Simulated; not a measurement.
This triplet is an excited state, above the relaxed singlet.

Method: PBE0-D3(BJ)/def2-TZVP. No frequencies were computed at this level.

Input:
```yaml
crystal:
  periodic: [false, false, false]
  atoms:
    - { symbol: N, position_ang: [3.029433, 0.395569, 0.422865] }
    - { symbol: C, position_ang: [2.151344, -0.317566, 0.172395] }
    - { symbol: Ge, position_ang: [0.643984, -1.396342, -0.274099] }
    - { symbol: Si, position_ang: [-1.176576, 0.121882, 0.058402] }
    - { symbol: H, position_ang: [-2.314952, -0.748476, 0.36064] }
    - { symbol: H, position_ang: [-1.499936, 0.946504, -1.116434] }
    - { symbol: H, position_ang: [-0.833293, 0.998433, 1.176851] }
basis:
  gaussian: { orbitals: def2-tzvp }
hamiltonian:
  xc: pbe0
  dispersion: d3bj
relax:
  max_steps: 150
magnetization:
  spin_polarized: true
  initial_magnetization: 2
```

Output:

```
[...]
1136 factors; their error is unknown
mean field evaluation 1: about -66946.5279 eV, gradient 4.4e1 eV
mean field evaluation 2: about -66826.4356 eV, gradient 1.3e2 eV
mean field evaluation 4: about -66955.1048 eV, gradient 1.9e1 eV
mean field evaluation 8: about -66956.5145 eV, gradient 1.6e-1 eV
mean field evaluation 16: about -66956.8263 eV, gradient 2.9e-3 eV
mean field -66956.82627577 eV, -2460.6179806675 hartree, gradient 4.2e-5 eV, S^2 2.010304; 0 other end points of the search recorded, 0 dependent functions left out
reference -66956.82630607 eV, -2460.6179817811 hartree; 32, 30 occupied and 133, 135 virtual orbitals, 1136 factors
relax step   1: F+E_penalty+E_count = -66956.98414416 eV  Δ(F+E_penalty+E_count) = +0.000e0 eV  max|allowed force component| = 3.593e-1 eV/Å  Δτ_max = 0.0000 Å  (38 SCF iters, accepted)
these checks for a lower state are left out or cut short: starts, cluster_reference, orbital_swaps, neighbouring_geometries, increment
1136 factors; their error is unknown
mean field -66956.89108015 eV, -2460.6203621848 hartree, gradient 2.6e-5 eV, S^2 2.009085; 0 other end points of the search recorded, 0 dependent functions left out
reference -66956.89111065 eV, -2460.6203633054 hartree; 32, 30 occupied and 133, 135 virtual orbitals, 1136 factors
relax step   2: F+E_penalty+E_count = -66957.04465480 eV  Δ(F+E_penalty+E_count) = -6.051e-2 eV  max|allowed force component| = 3.579e-1 eV/Å  Δτ_max = 0.1949 Å  (44 SCF iters, accepted)
these checks for a lower state are left out or cut short: starts, cluster_reference, orbital_swaps, neighbouring_geometries, increment
1136 factors; their error is unknown
mean field evaluation 32: about -66956.5130 eV, gradient 5.1e0 eV
mean field -66956.90317885 eV, -2460.6208068036 hartree, gradient 1.8e-5 eV, S^2 2.008737; 0 other end points of the search recorded, 0 dependent functions left out
reference -66956.90320928 eV, -2460.6208079221 hartree; 32, 30 occupied and 133, 135 virtual orbitals, 1136 factors
relax step   3: F+E_penalty+E_count = -66957.05681770 eV  Δ(F+E_penalty+E_count) = -1.216e-2 eV  max|allowed force component| = 7.164e-1 eV/Å  Δτ_max = 0.0709 Å  (39 SCF iters, accepted)
these checks for a lower state are left out or cut short: starts, cluster_reference, orbital_swaps, neighbouring_geometries, increment
1136 factors; their error is unknown
mean field -66956.91783509 eV, -2460.6213454105 hartree, gradient 1.8e-5 eV, S^2 2.009265; 0 other end points of the search recorded, 0 dependent functions left out
reference -66956.91786558 eV, -2460.6213465310 hartree; 32, 30 occupied and 133, 135 virtual orbitals, 1136 factors
relax step   4: F+E_penalty+E_count = -66957.07112976 eV  Δ(F+E_penalty+E_count) = -1.431e-2 eV  max|allowed force component| = 1.958e-1 eV/Å  Δτ_max = 0.0521 Å  (40 SCF iters, accepted)
these checks for a lower state are left out or cut short: starts, cluster_reference, orbital_swaps, neighbouring_geometries, increment
1136 factors; their error is unknown
mean field -66956.92271656 eV, -2460.6215248014 hartree, gradient 2.6e-5 eV, S^2 2.009534; 0 other end points of the search recorded, 0 dependent functions left out
reference -66956.92274711 eV, -2460.6215259238 hartree; 32, 30 occupied and 133, 135 virtual orbitals, 1136 factors
relax step   5: F+E_penalty+E_count = -66957.07525579 eV  Δ(F+E_penalty+E_count) = -4.126e-3 eV  max|allowed force component| = 7.224e-2 eV/Å  Δτ_max = 0.0539 Å  (38 SCF iters, accepted)
these checks for a lower state are left out or cut short: starts, cluster_reference, orbital_swaps, neighbouring_geometries, increment
1136 factors; their error is unknown
mean field -66956.92552124 eV, -2460.6216278714 hartree, gradient 2.4e-5 eV, S^2 2.009471; 0 other end points of the search recorded, 0 dependent functions left out
reference -66956.92555185 eV, -2460.6216289963 hartree; 32, 30 occupied and 133, 135 virtual orbitals, 1136 factors
relax step   6: F+E_penalty+E_count = -66957.07755066 eV  Δ(F+E_penalty+E_count) = -2.295e-3 eV  max|allowed force component| = 3.003e-1 eV/Å  Δτ_max = 0.0549 Å  (37 SCF iters, accepted)
these checks for a lower state are left out or cut short: starts, cluster_reference, orbital_swaps, neighbouring_geometries, increment
1136 factors; their error is unknown
mean field evaluation 64: about -66956.9282 eV, gradient 1.3e-3 eV
mean field -66956.92823671 eV, -2460.6217276632 hartree, gradient 2.6e-5 eV, S^2 2.009735; 0 other end points of the search recorded, 0 dependent functions left out
reference -66956.92826746 eV, -2460.6217287931 hartree; 32, 30 occupied and 133, 135 virtual orbitals, 1136 factors
relax step   7: F+E_penalty+E_count = -66957.07995086 eV  Δ(F+E_penalty+E_count) = -2.400e-3 eV  max|allowed force component| = 5.953e-2 eV/Å  Δτ_max = 0.0553 Å  (39 SCF iters, accepted)
these checks for a lower state are left out or cut short: starts, cluster_reference, orbital_swaps, neighbouring_geometries, increment
1136 factors; their error is unknown
mean field -66956.92893134 eV, -2460.6217531904 hartree, gradient 1.1e-5 eV, S^2 2.010093; 0 other end points of the search recorded, 0 dependent functions left out
reference -66956.92896235 eV, -2460.6217543300 hartree; 32, 30 occupied and 133, 135 virtual orbitals, 1136 factors
relax step   8: F+E_penalty+E_count = -66957.07984484 eV  Δ(F+E_penalty+E_count) = +1.060e-4 eV  max|allowed force component| = 3.881e-1 eV/Å  Δτ_max = 0.0953 Å  (39 SCF iters, rejected (line search))
these checks for a lower state are left out or cut short: starts, cluster_reference, orbital_swaps, neighbouring_geometries, increment
1136 factors; their error is unknown
mean field -66956.92947463 eV, -2460.6217731558 hartree, gradient 1.7e-5 eV, S^2 2.009837; 0 other end points of the search recorded, 0 dependent functions left out
reference -66956.92950552 eV, -2460.6217742910 hartree; 32, 30 occupied and 133, 135 virtual orbitals, 1136 factors
relax step   9: F+E_penalty+E_count = -66957.08078158 eV  Δ(F+E_penalty+E_count) = -8.307e-4 eV  max|allowed force component| = 7.449e-2 eV/Å  Δτ_max = 0.0470 Å  (39 SCF iters, accepted)
these checks for a lower state are left out or cut short: starts, cluster_reference, orbital_swaps, neighbouring_geometries, increment
1136 factors; their error is unknown
mean field -66956.92979801 eV, -2460.6217850399 hartree, gradient 2.5e-5 eV, S^2 2.009927; 0 other end points of the search recorded, 0 dependent functions left out
reference -66956.92982903 eV, -2460.6217861797 hartree; 32, 30 occupied and 133, 135 virtual orbitals, 1136 factors
relax step  10: F+E_penalty+E_count = -66957.08079398 eV  Δ(F+E_penalty+E_count) = -1.241e-5 eV  max|allowed force component| = 1.871e-1 eV/Å  Δτ_max = 0.0686 Å  (38 SCF iters, accepted)
these checks for a lower state are left out or cut short: starts, cluster_reference, orbital_swaps, neighbouring_geometries, increment
1136 factors; their error is unknown
mean field -66956.93023524 eV, -2460.6218011077 hartree, gradient 2.6e-5 eV, S^2 2.009866; 0 other end points of the search recorded, 0 dependent functions left out
reference -66956.93026625 eV, -2460.6218022473 hartree; 32, 30 occupied and 133, 135 virtual orbitals, 1136 factors
relax step  11: F+E_penalty+E_count = -66957.08105182 eV  Δ(F+E_penalty+E_count) = -2.578e-4 eV  max|allowed force component| = 1.857e-1 eV/Å  Δτ_max = 0.0252 Å  (40 SCF iters, accepted)
these checks for a lower state are left out or cut short: starts, cluster_reference, orbital_swaps, neighbouring_geometries, increment
1136 factors; their error is unknown
mean field evaluation 96: about -66956.6192 eV, gradient 1.7e-2 eV
mean field -66956.93108924 eV, -2460.6218324917 hartree, gradient 1.4e-5 eV, S^2 2.009746; 0 other end points of the search recorded, 0 dependent functions left out
reference -66956.93112019 eV, -2460.6218336290 hartree; 32, 30 occupied and 133, 135 virtual orbitals, 1136 factors
relax step  12: F+E_penalty+E_count = -66957.08216838 eV  Δ(F+E_penalty+E_count) = -1.117e-3 eV  max|allowed force component| = 2.423e-2 eV/Å  Δτ_max = 0.0251 Å  (40 SCF iters, accepted)
these checks for a lower state are left out or cut short: starts, cluster_reference, orbital_swaps, neighbouring_geometries, increment
1136 factors; their error is unknown
mean field -66956.93124778 eV, -2460.6218383180 hartree, gradient 2.6e-5 eV, S^2 2.009751; 0 other end points of the search recorded, 0 dependent functions left out
reference -66956.93127867 eV, -2460.6218394532 hartree; 32, 30 occupied and 133, 135 virtual orbitals, 1136 factors
relax step  13: F+E_penalty+E_count = -66957.08242130 eV  Δ(F+E_penalty+E_count) = -2.529e-4 eV  max|allowed force component| = 7.645e-3 eV/Å  Δτ_max = 0.0229 Å  (38 SCF iters, accepted)
these checks for a lower state are left out or cut short: starts, cluster_reference, orbital_swaps, neighbouring_geometries, increment
1136 factors; their error is unknown
mean field -66956.93125420 eV, -2460.6218385536 hartree, gradient 1.8e-5 eV, S^2 2.009775; 0 other end points of the search recorded, 0 dependent functions left out
reference -66956.93128490 eV, -2460.6218396820 hartree; 32, 30 occupied and 133, 135 virtual orbitals, 1136 factors
relax step  14: F+E_penalty+E_count = -66957.08252182 eV  Δ(F+E_penalty+E_count) = -1.005e-4 eV  max|allowed force component| = 1.330e-1 eV/Å  Δτ_max = 0.0582 Å  (38 SCF iters, accepted)
these checks for a lower state are left out or cut short: starts, cluster_reference, orbital_swaps, neighbouring_geometries, increment
1136 factors; their error is unknown
mean field -66956.93141873 eV, -2460.6218446001 hartree, gradient 2.6e-5 eV, S^2 2.009733; 0 other end points of the search recorded, 0 dependent functions left out
reference -66956.93144948 eV, -2460.6218457302 hartree; 32, 30 occupied and 133, 135 virtual orbitals, 1136 factors
relax step  15: F+E_penalty+E_count = -66957.08264799 eV  Δ(F+E_penalty+E_count) = -1.262e-4 eV  max|allowed force component| = 3.871e-2 eV/Å  Δτ_max = 0.0134 Å  (38 SCF iters, accepted)
these checks for a lower state are left out or cut short: starts, cluster_reference, orbital_swaps, neighbouring_geometries, increment
1136 factors; their error is unknown
mean field evaluation 128: about -66956.9315 eV, gradient 1.2e-5 eV
mean field -66956.93146833 eV, -2460.6218464229 hartree, gradient 1.2e-5 eV, S^2 2.009725; 0 other end points of the search recorded, 0 dependent functions left out
reference -66956.93149906 eV, -2460.6218475520 hartree; 32, 30 occupied and 133, 135 virtual orbitals, 1136 factors
relax step  16: F+E_penalty+E_count = -66957.08269723 eV  Δ(F+E_penalty+E_count) = -4.924e-5 eV  max|allowed force component| = 1.678e-2 eV/Å  Δτ_max = 0.0082 Å  (39 SCF iters, accepted)
these checks for a lower state are left out or cut short: starts, cluster_reference, orbital_swaps, neighbouring_geometries, increment
1136 factors; their error is unknown
mean field -66956.93153411 eV, -2460.6218488405 hartree, gradient 2.7e-5 eV, S^2 2.009729; 0 other end points of the search recorded, 0 dependent functions left out
reference -66956.93156475 eV, -2460.6218499665 hartree; 32, 30 occupied and 133, 135 virtual orbitals, 1136 factors
relax step  17: F+E_penalty+E_count = -66957.08274445 eV  Δ(F+E_penalty+E_count) = -4.722e-5 eV  max|allowed force component| = 9.352e-3 eV/Å  Δτ_max = 0.0266 Å  (38 SCF iters, accepted)
these checks for a lower state are left out or cut short: starts, cluster_reference, orbital_swaps, neighbouring_geometries, increment
1136 factors; their error is unknown
mean field -66956.93154263 eV, -2460.6218491532 hartree, gradient 1.1e-5 eV, S^2 2.009738; 0 other end points of the search recorded, 0 dependent functions left out
reference -66956.93157323 eV, -2460.6218502780 hartree; 32, 30 occupied and 133, 135 virtual orbitals, 1136 factors
relax step  18: F+E_penalty+E_count = -66957.08273619 eV  Δ(F+E_penalty+E_count) = +8.265e-6 eV  max|allowed force component| = 9.057e-3 eV/Å  Δτ_max = 0.0122 Å  (39 SCF iters, accepted)
1136 factors; their error is unknown
mean field evaluation 160: about -66956.9315 eV, gradient 3.0e-3 eV
mean field -66956.93154263 eV, -2460.6218491532 hartree, gradient 1.8e-5 eV, S^2 2.009738; 1 other end points of the search recorded, 0 dependent functions left out
reference -66956.93157323 eV, -2460.6218502780 hartree; 32, 30 occupied and 133, 135 virtual orbitals, 1136 factors
Total energy: -66957.08276680 eV, -2460.6274065390 hartree
Atom 0 at     3.378252     0.215365     0.091961 Å, force    -0.008104    -0.003037     0.000800 eV/Å
Atom 1 at     2.336577    -0.291333     0.106866 Å, force     0.004607     0.000125    -0.000495 eV/Å
Atom 2 at     0.667325    -1.200308     0.131127 Å, force     0.002962     0.004198    -0.004804 eV/Å
Atom 3 at    -1.305042     0.140332     0.118192 Å, force    -0.003102     0.000017     0.009057 eV/Å
Atom 4 at    -2.425918    -0.827676     0.133647 Å, force     0.000333    -0.001146    -0.000768 eV/Å
Atom 5 at    -1.330615     0.968831    -1.112624 Å, force     0.004420    -0.001778    -0.001963 eV/Å
Atom 6 at    -1.320575     0.994792     1.331451 Å, force    -0.001116     0.001620    -0.001828 eV/Å
Dipole moment:    -0.912430    -0.210097     0.008237 e Å
```

Cost: roughly 2.2 core-minutes.
